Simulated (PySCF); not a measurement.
A GIAO shielding run with PySCF (density fitting, non-relativistic, gas phase) on `CC(C)[Si@H](N)C(N)=O`, C₄H₁₂N₂OSi:

```
$ OMP_NUM_THREADS=1 python probes_run.py task.json out

{"job": {"kind": "nmr", "xc": "PBE0", "basis": "pcSseg-1"}, "charge": 0, "multiplicity": 1}
C     -1.995582    -1.033311    -0.270820
C     -1.229993     0.180549     0.250170
C     -0.962654     1.157594    -0.894327
Si     0.386874    -0.370787     1.109604
N      1.154553     1.067563     1.702117
C      1.585609    -1.059859    -0.222931
N      2.408014    -0.161778    -0.810913
O      1.586578    -2.231987    -0.551513
H     -2.912638    -0.726367    -0.772971
H     -1.386483    -1.588911    -0.980331
H     -2.260657    -1.703897     0.543063
H     -1.865627     0.691274     0.981968
H     -0.368574     0.677607    -1.669472
H     -0.427017     2.035679    -0.540554
H     -1.900195     1.486306    -1.342140
H      0.108412    -1.432937     2.084728
H      2.061545     0.973498     2.133631
H      0.595434     1.702157     2.251529
H      3.033478    -0.457011    -1.545626
H      2.383775     0.805298    -0.543092
```

Hardware: 1 thread of an AMD EPYC 9B45, shared host. The job also computes population analyses, field gradients.

Problem. How large is the calculation?

Solution. 72 electrons, 203 basis functions and 1066 auxiliary functions.

Problem. How long does it take, and how much memory does it need?

Solution. 20 s of wall time, with 15 SCF cycles and 5 response iterations; peak memory 0.85 GiB. Times on a shared host scatter by some tens of per cent.
